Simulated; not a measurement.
`C[SiH2][AlH][S][AlH2]` + H–F → `C[SiH2][AlH][F]` + `[AlH2][SH]` at 600 K and 1 bar (ligand exchange at the Al–S bond).

Isolated molecules relaxed with PBE0-D4/def2-TZVP; ΔE leaves out vibrations. CBS: MP2 limit from def2 TZ/QZ plus the TZ coupled-cluster correction, frozen cores. This one scheme is used for every species. One conformer a species, not always the lowest.

```json
{"species": "`C[SiH2][AlH][S][AlH2]`", "CCSD(T)/CBS energy (Eh)": "-1213.82345", "H − E (kJ/mol)": "288.8", "S (J/(mol·K))": "559.6"}
{"species": "H–F", "CCSD(T)/CBS energy (Eh)": "-100.39570", "H − E (kJ/mol)": "42.3", "S (J/(mol·K))": "194.0"}
{"species": "`C[SiH2][AlH][F]`", "CCSD(T)/CBS energy (Eh)": "-672.62263", "H − E (kJ/mol)": "227.8", "S (J/(mol·K))": "453.6"}
{"species": "`[AlH2][SH]`", "CCSD(T)/CBS energy (Eh)": "-641.61836", "H − E (kJ/mol)": "94.5", "S (J/(mol·K))": "317.9"}
```

H − E and S are ideal-gas, rigid-rotor, harmonic terms from PBE0-D4/def2-TZVP, for one conformer and one mirror image of each species. 1 Eh = 2625.50 kJ/mol, R = 8.31446 J/(mol·K).

Problem. By hand: ΔE, ΔH, ΔS and ΔG.

Solution. ΔE = (-672.62263) + (-641.61836) − (-1213.82345) − (-100.39570) = -0.02184 Eh = -57.3 kJ/mol. Δ(H − E) = 227.8 + 94.5 − 288.8 − 42.3 = -8.8, so ΔH = -66.1 kJ/mol. ΔS = 453.6 + 317.9 − 559.6 − 194.0 = 17.9 J/(mol·K). ΔG = -66.1 − 600 × (17.9)/1000 = -76.8 kJ/mol.

Problem. By hand: the equilibrium constant, and the temperature at which ΔG would vanish if ΔH and ΔS stayed fixed.

Solution. log₁₀ K = −ΔG/(RT ln 10) = 6.7. ΔH and −TΔS have one sign here, so there is no such temperature.

ΔH outweighs TΔS. A doubt of 5 kJ/mol in ΔE shifts log₁₀ K by 0.4 here. Other conformers and mirror images would add mixing entropy, several J/(mol·K) or more a flexible species. Modes under 60 cm⁻¹, often nearly free rotors, make the harmonic entropy too high. These are equilibria of isolated gas molecules and say nothing of rates. Largest T1 diagnostic: 0.012 (customary marks: 0.02 for closed shells, 0.045 for open ones).

Wall times of runs on species here (2 to 13 atoms): PBE0-D4/def2-TZVP relaxation (4 runs), 0.76 s to 2.5 min each; PBE0-D4/def2-TZVP vibrational analysis (4 runs), 1.2 s to 4.6 min each. They ran on 2 to 4 threads of Arm Neoverse V1 (where recorded). Some hosts were shared, and the program was a development build.
